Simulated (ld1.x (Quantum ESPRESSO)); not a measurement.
Values are calculated unless marked as measured or tabulated.
## Hardness and transferability of assorted potentials

Generated with ld1.x 7.5 (TM, RRKJ, ultrasoft, PAW), atompaw 4.2 or ONCVPSP 4.0.1. The cutoff is in Ry: for ld1.x and atompaw files where the sum of valence levels is converged to 10 mRy in a Bessel basis, for ONCV files where the hardest occupied wave has 1 mHa per electron of residual kinetic energy. The error is the largest all-electron minus pseudo excitation energy over each file’s own test configurations (ionisations up to +4, promotions, holes and added fractions of an electron), all of which were solved. The labels leave out finer settings (local radius, basis sizes, second energies), which also bear on the numbers. Spin-polarised tests are not counted. The rows are a selection from randomly drawn settings: files with unsolved tests, undetermined cutoffs or missed reference levels are left out.

A true bound ghost makes a file unfit for plane-wave use even where its test errors are small: the radial tests pick states by their node count and pass the ghost by.

```csv
element,potential,cutoff (Ry),largest error (meV),bound ghosts
Mg,"TM semilocal, PBE, scalar-relativistic, rc 1.70/0.95/1.35 (spd), local s, core correction yes, reference 2p6 3s2 3p0",180,-240,none
Cl,"TM, BLYP, non-relativistic, rc 1.35/1.40 (sp), local s, core correction yes, reference 3s2 3p5",50,+206,none
K,"TM semilocal, PBEsol, scalar-relativistic, rc 3.75/1.65/3.85 (spd), local d, core correction yes, reference 3p6 3d0 4s0.75 4p0",25,-139,none
Ga,"ultrasoft, PBE, scalar-relativistic, rc 1.95/2.45/2.05 (spd), local smoothed, core correction yes, reference 4s2 4p1",6,-187,none
Rh,"RRKJ, revPBE, scalar-relativistic, rc 1.58/1.50/1.30 (spd), local s, core correction yes, reference 4s2 4p6 4d6 5s0 5p0",80,+3402,none
Cd,"PAW, PW91, scalar-relativistic, rc 2.35/3.30/1.75 (spd), local smoothed, core correction yes, reference 4d10 5s2 5p0",40,-532,none
Np,"TM, LDA (PZ), scalar-relativistic, rc 2.45/4.20/3.00/1.74 (spdf), local s, core correction no, reference 5f4 6d1 7s1.75 7p0.25",100,+309,none
```

Fill in the row for N: ultrasoft, PBE, scalar-relativistic, rc 0.85/1.20 (sp), local smoothed, core correction yes, reference 2s2 2p2.

cutoff 50 Ry, largest error +98 meV, bound ghosts: none.

Fill in the row for Ta: TM, PBE, scalar-relativistic, rc 2.60/3.10/1.95 (spd), local s, core correction yes, reference 5d3 6s1.5 6p0.

cutoff 30 Ry, largest error -222 meV, bound ghosts: none.

Fill in the row for Bi: TM, PBE, scalar-relativistic, rc 1.55/2.05/2.25 (spd), local d, core correction no, reference 6s2 6p0.

cutoff 55 Ry, largest error +902 meV, bound ghosts: s, p.

Run times: 10 timed runs behind this needed 0.62 to 2.5 s of wall time each (median 1.4 s), on one thread (processor not recorded).
